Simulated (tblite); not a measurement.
Species: C9H9PS.
SMILES: `C[P@]1(=S)C=Cc2ccccc21`

Calculated harmonic vibrations of the isolated species, GFN2-xTB (tblite), most abundant isotopes, no scaling. This tight-binding method is rough: wavenumbers can miss measured ones by several per cent, in bad cases by 10 to 20.

Harmonic wavenumbers (cm⁻¹): 65.7, 83.7, 140.5, 158.1, 187.2, 200.7, 225.1, 344.3, 366.0, 399.8, 439.9, 491.9, 501.8, 583.1, 650.2, 657.6, 720.2, 740.8, 762.1, 772.7, 787.3, 818.1, 847.9, 861.3, 877.4, 887.8, 911.7, 929.0, 1029.7, 1070.2, 1076.7, 1154.1, 1175.6, 1202.1, 1238.2, 1283.2, 1291.4, 1343.6, 1406.1, 1420.1, 1423.7, 1439.6, 1561.8, 1582.6, 1594.3, 2992.8, 2996.4, 3014.1, 3075.5, 3077.1, 3080.0, 3087.4, 3097.2, 3099.0.

A = 1549, B = 656.3, C = 569.2 MHz; mass 180.016 u (most abundant isotopes); point group C1, symmetry number 1.

Problem. What is the zero-point energy?

Solution. Half the sum of the wavenumbers: 32612 cm⁻¹ = 93.24 kcal/mol.

Problem. Give the ideal-gas entropy at 500 K and 1 bar in the rigid-rotor, harmonic-oscillator model (classical rotation).

Solution. Translation 44.07, rotation 32.24, vibration 52.62: S = 128.9 cal/(mol K).

Problem. And Cp and H(500 K) − H(0)?

Solution. Cp = 63.94 cal/(mol K), of which vibrations give 55.99 (their classical limit is 54 R = 107.3); H(500 K) − H(0) = 18.18 kcal/mol without the zero-point energy, 14.21 from vibrations.

Problem. Blend soft modes into free rotors: weight 1/[1 + (100 cm⁻¹/ν̃)⁴] for the oscillator and the rest for a rotor with moment μB/(μ + B), μ = h/(8π²ν), B = 10⁻⁴⁴ kg m². What vibrational entropy results?

Solution. 50.17 cal/(mol K) in place of 52.62, which changes −T·S at 500 K by +1.22 kcal/mol.

Problem. What must be added to the electronic energy to get the Gibbs energy at 500 K and 1 bar?

Solution. ZPE + [H(500 K) − H(0)] − T·S = 93.24 + 18.18 − 64.46 = 46.96 kcal/mol.

Problem. How do the functions run with temperature in this model?

Solution. 
```csv
T (K),S (cal/(mol K)),Cp (cal/(mol K)),H − H(0) (kcal/mol),G − H(0) (kcal/mol),ln q(vib)
50,60.1,12.3,0.47,-2.53,0.30
100,70.6,18.6,1.25,-5.81,1.29
298.15,101.4,42.8,7.27,-22.98,6.45
373.15,112.0,51.6,10.82,-30.98,8.56
750,158.2,79.9,36.35,-82.28,19.19
1000,182.6,89.8,57.65,-124.96,25.71
```

q(vib) and H(0) count from the zero-point level.

Problem. Which modes carry the vibrational entropy at 500 K?

Solution. 65.7 cm⁻¹: 5.30; 83.7 cm⁻¹: 4.82; 140.5 cm⁻¹: 3.80; 158.1 cm⁻¹: 3.57; 187.2 cm⁻¹: 3.24; 200.7 cm⁻¹: 3.11 cal/(mol K); the other 48 give 28.79 together.

Hindered rotation and anharmonicity are outside this model. The structure is chiral; the term R ln 2 for an equal mix with its mirror image is left out.

Time and hardware: the GFN2-xTB harmonic vibrations run behind this (20 atoms in its input) took 1.1 s on one thread of Arm Neoverse V1. The host was shared with other jobs.
